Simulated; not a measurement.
Atom: platinum atom, Pt (charge 0, triplet).

Quantity: electron affinity (to the doublet state of charge -1; a negative value means that the extra electron is unbound and the number depends on the basis; each state is the SCF solution reached for its spin; for the doublet in def2-TZVPPD the Hartree-Fock reference is a shallow minimum and T1 is 0.022), in eV. Correlated levels leave the core frozen; radicals and triplets are spin-unrestricted; no spin-orbit term is included. Frozen are the shells of the preceding noble gas and the d and f shells that filled before the atom's block. Elements after Kr use the def2 effective core potentials (scalar-relativistic). Only the aug- sets hold the full diffuse shells that anions need, so the other rows hang on the basis. Basis-set limits of correlation are two-point, X^-3; Hartree-Fock from the larger set. The bracket is a focal-point correction in the basis named.

| level | program | electron affinity (eV) |
|---|---|---|
| HF/def2-TZVPPD | unnamed code | 0.23 |
| RI-HF/def2-QZVPPD | unnamed code | 0.35 |
| SVWN5/def2-TZVPD | unnamed code | 2.30 |
| PBE/def2-TZVPD | unnamed code | 1.96 |
| B3LYP/def2-TZVPD | unnamed code | 1.91 |
| PBE0/def2-TZVPD | unnamed code | 1.69 |
| BHLYP/def2-TZVPD | unnamed code | 1.48 |
| CAM-B3LYP/def2-TZVPD | unnamed code | 1.72 |
| wB97M-V/def2-TZVPD | unnamed code | 1.54 |
| wB97X/def2-TZVPD | unnamed code | 1.75 |
| B2PLYP/def2-TZVPD | unnamed code | 1.73 |
| MP2/def2-TZVPPD | unnamed code | 1.71 |
| RI-MP2/def2-TZVPPD | unnamed code | 1.71 |
| RI-MP2/def2-QZVPPD | unnamed code | 1.90 |
| RI-MP2/CBS(def2-TZVPPD,def2-QZVPPD) | unnamed code | 1.95 |
| CCSD/def2-TZVPPD | unnamed code | 1.55 |
| CCSD/def2-QZVPPD | unnamed code | 1.74 |
| CCSD(T)/def2-SVPD | unnamed code | 1.66 |
| CCSD(T)/def2-QZVPPD | unnamed code | 1.92 |
| RI-MP2/CBS(def2-TZVPPD,def2-QZVPPD)+[CCSD(T)-MP2]/def2-TZVPPD | unnamed code | 1.93 |

The program is a quantum-chemistry and plane-wave code.
